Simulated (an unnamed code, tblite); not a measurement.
Isomers of C₂₃⁻ (doublet), found by a short tight-binding search and relaxed with r2SCAN-D4/def2-SVP in the unnamed code.

The xTB rows come from tblite. B3LYP takes the VWN-RPA correlation. Correlated methods freeze 23 core orbitals. Single mean-field runs in def2-TZVP are fitted with def2-universal-jkfit.

Run but left out: HF/def2-SVP, MP2/def2-SVP (A: ⟨S²⟩ 6.31, where a pure state has 0.75); PBE0-D4/def2-SVP, PBE0-D4/def2-TZVP (B: ⟨S²⟩ 1.08 to 1.09, where a pure state has 0.75); PBE0-D4/def2-TZVP (C: ⟨S²⟩ 1.06, where a pure state has 0.75).

A further structure is left out (at the level of its geometry, ⟨S²⟩ 1.60, where a pure state has 0.75); at PBE0-D4/def2-TZVP its energy lies 1.59 eV above the lowest shown.

B: At PBE-D4/def2-SVP, PBE-D4/def2-TZVP the gap within one spin of the charge -1 doublet nearly closes, so an electron or hole may be smeared out by delocalisation error. At r2SCAN-D4/def2-TZVP, B3LYP-D4/def2-TZVP the charge -1 doublet is spin-contaminated (final ⟨S²⟩ up to 0.93, 0.75 for a pure state). C: At r2SCAN-D4/def2-TZVP, B3LYP-D4/def2-TZVP the charge -1 doublet is spin-contaminated (final ⟨S²⟩ up to 0.87, 0.75 for a pure state).

Other spin states weren't relaxed.

A:

Cartesian coordinates in Å:
```
C -0.151 -2.430 -2.430
C 0.558 1.987 -3.790
C 0.177 -1.132 2.194
C 0.399 2.419 0.942
C -0.256 -1.960 0.089
C 0.128 1.433 3.288
C -0.724 -2.627 2.683
C -0.064 0.747 -3.544
C -0.598 0.207 -1.074
C -0.096 -1.587 3.536
C 0.656 2.713 -2.679
C -0.634 0.567 -2.249
C -0.012 0.577 4.206
C -0.019 -1.730 -3.575
C 0.817 3.206 -1.501
C -0.176 -0.715 4.587
C 0.108 1.407 1.856
C -0.004 -2.347 1.462
C -0.353 -0.494 0.104
C -0.251 -2.546 -1.182
C 0.572 2.839 -0.238
C -0.112 0.042 1.398
C 0.037 -0.576 -4.082
```

B:

```tsv
atom	x (Å)	y (Å)	z (Å)
C1	-0.715	-3.070	-2.231
C2	-0.240	-1.023	-0.744
C3	-0.001	0.000	0.000
C4	-2.419	-10.241	-7.460
C5	0.714	3.071	2.230
C6	-1.432	-6.148	-4.467
C7	-0.477	-2.049	-1.489
C8	2.166	9.202	6.698
C9	-1.191	-5.118	-3.718
C10	0.476	2.050	1.488
C11	1.677	7.160	5.208
C12	1.922	8.193	5.961
C13	0.955	4.099	2.978
C14	1.193	5.116	3.719
C15	-0.952	-4.099	-2.978
C16	-1.674	-7.162	-5.206
C17	2.418	10.243	7.458
C18	-2.166	-9.201	-6.698
C19	-1.920	-8.194	-5.959
C20	1.435	6.147	4.468
C21	2.666	11.264	8.205
C22	0.237	1.024	0.743
C23	-2.671	-11.260	-8.207
```

C:

Cartesian coordinates in Å:
```
C 5.332 1.745 4.627
C -0.234 -0.791 -0.134
C 4.383 1.275 3.818
C 1.614 0.070 1.442
C -5.755 -3.515 -4.806
C -6.684 -3.992 -5.588
C 5.581 8.122 4.135
C -2.079 -1.676 -1.701
C -4.848 -3.052 -4.042
C -3.919 -2.585 -3.258
C 2.526 0.486 2.222
C -1.168 -1.235 -0.928
C -9.438 -5.424 -7.903
C 5.960 3.021 5.053
C 3.467 0.904 3.029
C 6.364 1.787 5.559
C 0.678 -0.363 0.643
C 5.889 4.333 4.842
C 5.676 6.861 4.363
C -8.523 -4.946 -7.134
C 5.774 5.567 4.598
C -7.587 -4.460 -6.348
C -3.009 -2.132 -2.489
```

Problem. Estimate which lies lowest at each level, and how far above it the others are (eV).

Solution. 
```json
{"level": "GFN1-xTB", "A": "0.71", "B": "0.00", "C": "1.97"}
{"level": "GFN2-xTB", "A": "0.68", "B": "0.00", "C": "1.84"}
{"level": "PBE-D4/def2-SVP", "A": "1.66", "B": "0.00", "C": "1.95"}
{"level": "PBE-D4/def2-TZVP", "A": "2.03", "B": "0.00", "C": "1.93"}
{"level": "r2SCAN-D4/def2-TZVP", "A": "2.40", "B": "0.00", "C": "1.98"}
{"level": "B3LYP-D4/def2-TZVP", "A": "2.54", "B": "0.00", "C": "2.02"}
{"level": "RPA@PBE/def2-SVP", "A": "0.00", "B": "0.01", "C": "1.61"}
```
Point groups (tolerance 0.1 Å): A not assigned, B D∞h, C Cs. Lower isomers may exist.

Cost: timed runs behind this (inputs of 23 atoms), wall time each, on AMD EPYC 7R13 plus one NVIDIA H100 GPU: PBE-D4/def2-SVP single point in the unnamed code (3 runs), 4.1 to 15 s each on one NVIDIA H100 GPU, with 2 threads; PBE-D4/def2-TZVP single point in the unnamed code (3 runs), 6.5 to 37 s each on one NVIDIA H100 GPU, with 2 threads; B3LYP-D4/def2-TZVP single point in the unnamed code (3 runs), 8.5 to 31 s each on one NVIDIA H100 GPU, with 2 threads; r2SCAN-D4/def2-TZVP single point in the unnamed code (3 runs), 11 to 45 s each on one NVIDIA H100 GPU, with 2 threads. Each time covers all that its run computed. The hosts and some GPUs were shared with other jobs. The unnamed code was a development build.
